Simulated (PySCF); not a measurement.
Several structures and their simulated spectra, in scrambled order.

A. `COc1c([SiH3])ccp1C`
B. `O=C=Pc1ccc(Cl)cc1`
C. SMILES C[Si](C)(C)c1occp1

Spectrum 1. ¹H NMR (400 MHz, computed): δ 8.45 (m, 1H), 7.51 (m, 1H), 0.34 (s, 9H). ¹³C{¹H} NMR (computed): δ 215.2 (C), 158.3 (CH), 133.1 (CH), 1.0 (CH3).

Spectrum 2. ¹H NMR (400 MHz, computed): δ 7.02 (m, 1H), 6.09 (m, 1H), 4.30 (s, 3H), 4.13 (s, 3H), 1.44 (m, 3H). ¹³C{¹H} NMR (computed): δ 200.5 (C), 148.8 (CH), 129.2 (CH), 117.2 (C), 61.3 (CH3), 12.7 (CH3).

Spectrum 3. ¹H NMR (400 MHz, computed): δ 7.50 (m, 2H), 7.50 (m, 2H). ¹³C{¹H} NMR (computed): δ 230.7 (C), 145.2 (C), 139.2 (CH), 136.0 (CH), 127.3 (C).

Level of theory: shieldings: GIAO PBE0/pcSseg-1, geometry: GFN2-xTB, in PySCF 2.14.0 with density-fitted response routines (relativity neglected, gas phase, a single conformation, averaged over atoms made equivalent by symmetry, fast rotation or ring inversion).

Scale: ¹H, ¹³C vs TMS (reference shieldings calculated alike). Splittings of carbon signals by F and P are missing where no couplings were computed. Where no couplings were computed, multiplicities follow the n + 1 count of equivalent neighbours, and m marks all less simple cases (inequivalent or close neighbours, rings, F or P nearby). Shifts are as computed. Against solution values, carbons near 30 ppm lie about +3 ppm off and those near 130 ppm about +5 ppm; carbons on Cl a further +6 ppm. Of 1211 compounds with measured shifts, 218 miss one by over three times the rms of a fit or turn the order of signals round; such compounds aren't used in these exercises. Carbons bonded to Cl come out too deshielded.

Which spectrum belongs to which compound?

Answers

1–C, 2–A, 3–B.

- Spectrum 1 (C): 4 ¹³C signals; δC 133.1 is an aromatic CH; δC 1.0 is a methyl carbon bonded to Si.
- Spectrum 2 (A): 6 ¹³C signals; δC 61.3 is a methyl carbon bonded to O; δH 4.13 is the hydrogen on a methyl carbon bonded to O.
- Spectrum 3 (B): 5 ¹³C signals; δC 139.2 is an aromatic CH; δC 136.0 is an aromatic CH.

Run times: 3 timed runs behind this (PBE0/pcSseg-1 NMR shielding; inputs of 14 to 20 atoms) needed 30 s to 2.2 min of wall time each, on one thread of Intel Xeon Platinum 8375C (where recorded). Some hosts were shared with other jobs, which can slow a run.
